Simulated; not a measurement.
Reactions of BrCdH₂N (`[NH2][Cd][Br]`).

Isolated molecules relaxed with PBE0-D4/def2-TZVP; ΔE leaves out vibrations. CCSD(T)/CBS is the MP2 limit (def2-TZVPP, def2-QZVPP) plus CCSD(T) − MP2 in def2-TZVPP, frozen cores. This one scheme is used for every species. Functionals use def2-TZVPP. def2 core potentials past Kr. For Br, Cd outer-core shells are correlated without core-valence functions, which leaves a few kJ/mol of doubt a bond. Scalar relativity is left out up to krypton. One conformer a species, not always the lowest.

```tsv
reaction	MP2/CBS(def2) (kJ/mol)	r2SCAN-D4 (kJ/mol)	CCSD(T)/CBS(def2) (kJ/mol)
`[NH2][Cd][Br]` + NH₃ → `[NH2][Cd][NH2]` + HBr	157	157	159
`[NH2][Cd][Br]` + CH₃SH → `C[S][Cd][NH2]` + HBr	64	66	68
`[NH2][Cd][Br]` + CH₃OH → `C[O][Cd][NH2]` + HBr	152	144	151
`[NH2][Cd][Br]` + `N[Si](O)(F)Br` → `[Br][Cd][Br]` + `N[Si](N)(O)F`	-126	-127	-132
```

Largest T1 diagnostic: 0.016, for `C[O][Cd][NH2]`.

Wall times of runs on species here: PBE0-D4/def2-TZVP vibrational analysis (11 runs), 3.5 s to 2.3 min each. They ran on 2 to 4 threads of various AMD EPYC, Arm Neoverse and Intel Xeon processors (where recorded). Some shared hosts; development build.
